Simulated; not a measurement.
All-electron atom: the praseodymium ion Pr3+ in [Kr] 4d10 4f2 5s1.5 5p6 5f0.5 (fractional occupations, a model configuration). All-electron calculation, Dirac Kohn-Sham, AM05, spin-unpolarised, spherical densities, point nucleus; open shells fill j = l - 1/2 first. Program: a radial shooting solver on a logarithmic mesh with Libxc functionals.

Spin-orbit splittings of the eigenvalues, e(l+1/2) - e(l-1/2), with zeta = 2 splitting/(2l+1) and mean radii in bohr:

| shell | occ. | splitting (eV) | zeta (eV) | <r> j=l-1/2 | <r> j=l+1/2 |
|---|---|---|---|---|---|
| 2p | 6 | 481.5 | 321.0 | 0.08609 | 0.09240 |
| 3p | 6 | 95.36 | 63.57 | 0.2619 | 0.2742 |
| 3d | 10 | 20.57 | 8.228 | 0.2453 | 0.2492 |
| 4p | 6 | 20.75 | 13.83 | 0.6388 | 0.6666 |
| 4d | 10 | 3.666 | 1.466 | 0.7171 | 0.7269 |
| 4f | 2 | 0.4104 | 0.1173 | 0.9878 | 0.9963 |
| 5p | 6 | 3.283 | 2.189 | 1.606 | 1.676 |
| 5d | 0 | 0.3791 | 0.1517 | 2.205 | 2.233 |
| 5f | 0.5 | 0.01971 | 0.005631 | 4.566 | 4.579 |
| 6p | 0 | 0.6250 | 0.4166 | 3.772 | 3.905 |

Timing: the run behind this took 0.2 s of wall time on one thread of Arm Neoverse V2. The host was shared with other jobs.
